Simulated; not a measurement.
A set of 12 reactions (isomerisation), with CCSD(T)/CBS values in kJ/mol:

```json
{"reaction": "`CS[Si]Cl` → `Cl[SiH]1CS1`", "ΔE": "-18.4"}
{"reaction": "`CN=C=C=N` → `C=C(N)C#N`", "ΔE": "-209.6"}
{"reaction": "`F/C=[CH]/[AlH2]` → `C=[CH][AlH][F]`", "ΔE": "-253.8"}
{"reaction": "`CN=C=C=N` → `c1c[nH]cn1`", "ΔE": "-279.0"}
{"reaction": "`CNB(N)O` → `NB(N)CO`", "ΔE": "122.0"}
{"reaction": "`FCC(F)(CF)CF` → `FC[C@@H](F)[C@H](F)CF`", "ΔE": "2.7"}
{"reaction": "`N=[C]1[CH2][AlH]1` → `[CH]1=N[CH2][AlH]1`", "ΔE": "-85.9"}
{"reaction": "`FC(F)[SiH2][SiH3]` → `C[SiH](F)[SiH2]F`", "ΔE": "-426.2"}
{"reaction": "`CC(=O)[SeH]` → `[SeH]C1CO1`", "ΔE": "150.3"}
{"reaction": "`NC(=S)[O][AlH2]` → `N=[C](O)[AlH][SH]`", "ΔE": "19.6"}
{"reaction": "`[SiH3][SiH2][GeH2][SiH2][GeH3]` → `[SiH3][GeH2][SiH2][GeH2][SiH3]`", "ΔE": "-15.6"}
{"reaction": "`F/C=C/C(F)=C\\F` → `FC1=C[C@H](F)[C@H]1F`", "ΔE": "7.6"}
```

Calculated with an electronic-structure code (gas phase, PBE0-D4/def2-TZVP geometries, no zero-point term in ΔE). CCSD(T)/CBS is the MP2 limit (def2-TZVPP, def2-QZVPP) plus CCSD(T) − MP2 in def2-TZVPP, frozen cores. This one scheme is used for every species. Double bonds are as drawn, so ΔE can hold a change between cis and trans. Functionals use def2-TZVPP. B3LYP here is the variant with VWN-RPA as its local correlation; programs differ in this. For Ge, Se outer-core shells are correlated without core-valence functions, which leaves a few kJ/mol of doubt a bond. Scalar relativity is left out up to krypton. Each species was taken in one conformer, which may not be the lowest. Close contacts that the SMILES don't draw, and that count in the energies: Al···N 2.37 Å in `[CH]1=N[CH2][AlH]1`.

(1) Give the mean, mean absolute and largest difference (level minus CCSD(T)/CBS, kJ/mol) for: PBE-D4, r2SCAN-D4, PBE0-D4, B3LYP-D4, ωB97M-V, B2PLYP, PBE0, HF/def2-TZVPP, SCS-MP2/def2-TZVPP, CCSD(T)/def2-TZVPP, HF/def2-QZVPP, MP2/def2-QZVPP, SCS-MP2/def2-QZVPP, CCSD/CBS(def2). (An estimate is asked.)

The largest T1 diagnostic in the set is 0.017, for `NC(=S)[O][AlH2]` (customary mark 0.02).

CCSD(T)/CBS is a level of theory with its own doubt, and the functionals carry their triple-zeta basis error, so these figures describe this set and don't rank the functionals.

## Answers

(1) Computed: 
```
             level  mean  mean absolute  largest
            PBE-D4  14.4           16.4     44.4
         r2SCAN-D4   9.9           11.6     31.3
           PBE0-D4   5.7            9.2     26.9
          B3LYP-D4  12.8           13.3     26.6
           ωB97M-V   2.8            4.9     15.6
            B2PLYP   6.6            7.1     16.5
              PBE0   5.8            9.2     26.6
     HF/def2-TZVPP   1.3            7.9    -23.2
SCS-MP2/def2-TZVPP  -2.2            3.2    -11.4
CCSD(T)/def2-TZVPP   2.2            2.9     11.5
     HF/def2-QZVPP   0.9            8.4    -22.9
    MP2/def2-QZVPP  -6.8            8.8    -26.1
SCS-MP2/def2-QZVPP  -3.6            5.0    -12.2
    CCSD/CBS(def2)  -1.9            2.4     -7.7
```

Wall-clock times of runs on species here (7 to 17 atoms): PBE-D4/def2-TZVPP single point (23 runs), 1.3 to 16 s each on 2 to 4 threads, plus one NVIDIA H100 GPU for 4 of the runs; B3LYP-D4/def2-TZVPP single point (23 runs), 2.1 to 18 s each on 2 to 4 threads, plus one NVIDIA H100 GPU for 4 of the runs; B97M-V/def2-TZVPP single point (19 runs), 2.3 to 17 s each on 2 to 4 threads, plus one NVIDIA H100 GPU for 4 of the runs; CCSD(T)/def2-QZVPP single point (2 runs), 13 to 19 s each on one NVIDIA H100 GPU, with 2 threads; PBE0-D4/def2-TZVP relaxation (23 runs), 12 to 64 s each on 2 to 4 threads, plus one NVIDIA H100 GPU for 4 of the runs; PBE0-D4/def2-TZVP vibrational analysis (16 runs), 58 s to 2.9 min each on 2 to 4 threads, plus one NVIDIA H100 GPU for one of the runs. They ran on various AMD EPYC, Arm Neoverse and Intel Xeon processors (where recorded). Some hosts and some GPUs were shared, so the times are rough. The program was a development build.
